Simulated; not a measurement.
Neutral radium, configuration [Rn] 6d2 (not the ground configuration).

Calculated with a radial shooting solver on a logarithmic mesh with Libxc functionals: Dirac Kohn-Sham, BLYP, spin-unpolarised, spherical densities, point nucleus; open shells are shared between the two j in proportion to 2j + 1.

Energy parts (hartree):
total: -25051.3438
kinetic: 30053.5033
electron-nucleus: -64114.9877
Hartree: 9453.1031
exchange-correlation: -442.9625

Orbitals (lengths in bohr, moments of r in powers of bohr; <r^-3> diverges for s and p1/2):
\begin{tabular}{lrrrrrr}
orbital & occ. & eigenvalue (hartree) & <r^4> & <r^-3> & <1/r> & <r> \\ \hline
1s1/2 & 2 & -3823.081 & 2.468e-07 & - & 113.8 & 0.01455 \\
2s1/2 & 2 & -701.8152 & 0.00003426 & - & 28.49 & 0.06041 \\
2p1/2 & 2 & -675.6157 & 0.00001987 & - & 28.40 & 0.04920 \\
2p3/2 & 4 & -562.5203 & 0.00003508 & 30090 & 21.65 & 0.05890 \\
3s1/2 & 2 & -174.0098 & 0.001224 & - & 10.40 & 0.1571 \\
3p1/2 & 2 & -162.1507 & 0.001048 & - & 10.30 & 0.1480 \\
3p3/2 & 4 & -136.4063 & 0.001588 & 7320 & 8.523 & 0.1655 \\
3d3/2 & 4 & -117.3754 & 0.001019 & 1296 & 8.426 & 0.1431 \\
3d5/2 & 6 & -112.0397 & 0.001150 & 1022 & 8.052 & 0.1484 \\
4s1/2 & 2 & -42.64359 & 0.02558 & - & 4.445 & 0.3436 \\
4p1/2 & 2 & -37.38349 & 0.02641 & - & 4.332 & 0.3429 \\
4p3/2 & 4 & -30.82860 & 0.03885 & 1879 & 3.719 & 0.3786 \\
4d3/2 & 4 & -22.37815 & 0.04219 & 308.3 & 3.533 & 0.3779 \\
4d5/2 & 6 & -21.16143 & 0.04708 & 237.0 & 3.402 & 0.3889 \\
4f5/2 & 6 & -10.09897 & 0.05621 & 56.30 & 3.112 & 0.3851 \\
4f7/2 & 8 & -9.79650 & 0.05940 & 52.97 & 3.062 & 0.3907 \\
5s1/2 & 2 & -8.83532 & 0.5074 & - & 1.929 & 0.7320 \\
5p1/2 & 2 & -6.88097 & 0.6330 & - & 1.814 & 0.7679 \\
5p3/2 & 4 & -5.44116 & 0.9493 & 410.0 & 1.590 & 0.8494 \\
5d3/2 & 4 & -2.61395 & 1.849 & 52.71 & 1.352 & 0.9793 \\
5d5/2 & 6 & -2.40986 & 2.103 & 39.88 & 1.303 & 1.010 \\
6s1/2 & 2 & -1.24416 & 14.57 & - & 0.7844 & 1.680 \\
6p1/2 & 2 & -0.73012 & 26.77 & - & 0.6774 & 1.925 \\
6p3/2 & 4 & -0.52536 & 46.32 & 55.64 & 0.5847 & 2.195 \\
6d3/2 & 0.8 & -0.04003 & 1512 & 1.969 & 0.2935 & 4.545 \\
6d5/2 & 1.2 & -0.03292 & 2162 & 1.317 & 0.2711 & 4.938 \\
\end{tabular}

The highest occupied level is 6d5/2 at -0.896 eV. Summed over all electrons, <r^2> = 116.9 bohr^2, which gives a Langevin (diamagnetic) susceptibility term of -92.6 x 10^-6 cm^3/mol.

Cost: the run behind this took 0.21 s on one thread (processor not recorded).
